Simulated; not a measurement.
Results of a calculation; reference values are marked as such.
Th LXXXI, configuration [Ne] (the NIST ground configuration). Level of theory: scalar-relativistic Kohn-Sham, LDA (Slater exchange, VWN5 correlation), spin-polarised, spherical densities, finite nucleus; Fermi nuclear charge, rms radius 5.7848 fm (a radial shooting solver on a logarithmic mesh with Libxc functionals).

Unscreened Slater integrals over Kohn-Sham orbitals (cm^-1). They are taken over the spin-up orbitals.

F0(2p,2p): 3712000
F2(2p,2p): 1747600
F0(2p,2s): 3518000
G1(2p,2s): 2041300
F0(2p,1s): 5081400
G1(2p,1s): 964700
F0(2s,2s): 3402400
F0(2s,1s): 4866300
G0(2s,1s): 525070
F0(1s,1s): 1.4932e+07

Timing: the calculation behind this needed 0.08 s on one thread (processor not recorded).
